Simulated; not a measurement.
`F/C=C/Br` and `F/C=[CH]/[GeH3]` differ in one atom or group.

PBE0-D4/def2-TZVP geometries, multiplicity 1.

Scalar relativity is left out up to krypton.

```csv
property,`F/C=C/Br`
size of the dipole moment (B3LYP/def2-TZVPP) / D,0.18
HOMO–LUMO gap (ωB97M-V/def2-TZVPP) / eV,11.43
HOMO–LUMO gap (PBE/def2-TZVPP) / eV,4.89
LUMO energy (PBE0/def2-TZVPP) / eV,-0.25
HOMO energy (ωB97M-V/def2-TZVPP) / eV,-9.52
LUMO energy (PBE/def2-TZVPP) / eV,-1.24
```

(1) Give the same properties after the change, and the shifts. (Best estimate.)

## Answers

(1) The program gave:
```tsv
property	`F/C=[CH]/[GeH3]`	shift
size of the dipole moment (B3LYP/def2-TZVPP) / D	0.90	0.72
HOMO–LUMO gap (ωB97M-V/def2-TZVPP) / eV	12.03	0.60
HOMO–LUMO gap (PBE/def2-TZVPP) / eV	5.43	0.54
LUMO energy (PBE0/def2-TZVPP) / eV	-0.11	0.14
HOMO energy (ωB97M-V/def2-TZVPP) / eV	-9.99	-0.47
LUMO energy (PBE/def2-TZVPP) / eV	-1.11	0.13
```

With PBE0 the HOMO falls by 0.43 eV and the LUMO rises by 0.14 eV, so the gap widens by about 0.57 eV. PBE moves the HOMO by -0.41 eV and ωB97M-V by -0.47 eV. Dipoles are sizes alone; their direction can turn.

B3LYP here is the variant with VWN-RPA as its local correlation; programs differ in this.

Spin–orbit coupling is left out; it splits and shifts lone-pair levels of the heavy atoms by tenths of an eV.

Positive LUMOs are unbound, so they and the gaps depend on the basis.

Wall times of runs on species here (6 to 9 atoms): PBE0-D4/def2-TZVPP single point (2 runs), 1.7 to 3.6 s each on 2 to 4 threads; wB97M-V/def2-TZVPP single point (2 runs), 7 to 11 s each on 2 to 4 threads; PBE0-D4/def2-TZVP relaxation (2 runs), 13 to 26 s each on 2 to 4 threads; PBE0-D4/def2-TZVP vibrational analysis, 92 s on 2 threads. They ran on Arm Neoverse V1 or Arm Neoverse V2. The hosts were shared with other jobs. The program was a development build.
